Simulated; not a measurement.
All-electron atom: No3+ in [Rn] 5f13.

Method: scalar-relativistic Kohn-Sham, AM05, spin-polarised, spherical densities, finite nucleus; open shells are filled with parallel spins first (spin-orbit coupling, left out, can overturn this in heavy ions); Fermi nuclear charge, rms radius 5.9 fm (estimated from 0.836 A^(1/3) + 0.57 fm); computed with a radial shooting solver on a logarithmic mesh with Libxc functionals.

Energy parts (Ry):
part                        energy
total                  -73047.0034
kinetic                 90241.0127
electron-nucleus      -188763.5570
Hartree                 26584.3863
exchange-correlation    -1108.8455

Orbitals (lengths in bohr, moments of r in powers of bohr):
| orbital | occ. | eigenvalue (Ry) | <1/r> | <r^4> | <r> |
|---|---|---|---|---|---|
| 1s up | 1 | -11015.17 | 149.7 | 1.108e-07 | 0.01162 |
| 1s down | 1 | -11015.17 | 149.7 | 1.108e-07 | 0.01162 |
| 2s up | 1 | -2148.115 | 35.37 | 0.00001434 | 0.04872 |
| 2s down | 1 | -2148.114 | 35.37 | 0.00001434 | 0.04872 |
| 2p up | 3 | -1711.188 | 27.62 | 0.00001474 | 0.04693 |
| 2p down | 3 | -1711.187 | 27.62 | 0.00001474 | 0.04693 |
| 3s up | 1 | -561.1198 | 12.88 | 0.0005048 | 0.1262 |
| 3s down | 1 | -561.1082 | 12.88 | 0.0005048 | 0.1262 |
| 3p up | 3 | -442.5985 | 10.74 | 0.0006595 | 0.1329 |
| 3p down | 3 | -442.5862 | 10.74 | 0.0006595 | 0.1329 |
| 3d up | 5 | -355.7100 | 9.831 | 0.0005180 | 0.1216 |
| 3d down | 5 | -355.6999 | 9.831 | 0.0005180 | 0.1216 |
| 4s up | 1 | -152.5949 | 5.650 | 0.009705 | 0.2704 |
| 4s down | 1 | -152.5866 | 5.650 | 0.009705 | 0.2704 |
| 4p up | 3 | -114.0488 | 4.812 | 0.01434 | 0.2961 |
| 4p down | 3 | -114.0412 | 4.812 | 0.01434 | 0.2961 |
| 4d up | 5 | -80.95362 | 4.336 | 0.01754 | 0.3058 |
| 4d down | 5 | -80.94512 | 4.336 | 0.01754 | 0.3058 |
| 4f up | 7 | -47.89422 | 3.996 | 0.01738 | 0.2946 |
| 4f down | 7 | -47.88222 | 3.996 | 0.01738 | 0.2945 |
| 5s up | 1 | -37.06483 | 2.632 | 0.1540 | 0.5453 |
| 5s down | 1 | -37.03077 | 2.633 | 0.1539 | 0.5451 |
| 5p up | 3 | -24.58701 | 2.221 | 0.2658 | 0.6208 |
| 5p down | 3 | -24.54570 | 2.222 | 0.2655 | 0.6206 |
| 5d up | 5 | -13.12731 | 1.869 | 0.5048 | 0.7148 |
| 5d down | 5 | -13.08143 | 1.869 | 0.5048 | 0.7147 |
| 5f up | 7 | -2.72160 | 1.320 | 2.988 | 1.005 |
| 5f down | 6 | -2.67841 | 1.318 | 3.054 | 1.008 |
| 6s up | 1 | -6.94457 | 1.118 | 3.604 | 1.192 |
| 6s down | 1 | -6.90678 | 1.116 | 3.626 | 1.193 |
| 6p up | 3 | -4.03645 | 0.8603 | 9.494 | 1.501 |
| 6p down | 3 | -4.01068 | 0.8578 | 9.599 | 1.505 |

The highest occupied level is 5f down at -36.442 eV. The spin density at the nucleus is -3.14 e/bohr^3 (1s 0.00, 2s -1.27, 3s -5.74, 4s 4.20, 5s -16.74, 6s 16.41).

Time and hardware: the calculation behind this took 0.53 s of wall time on one thread (processor not recorded).
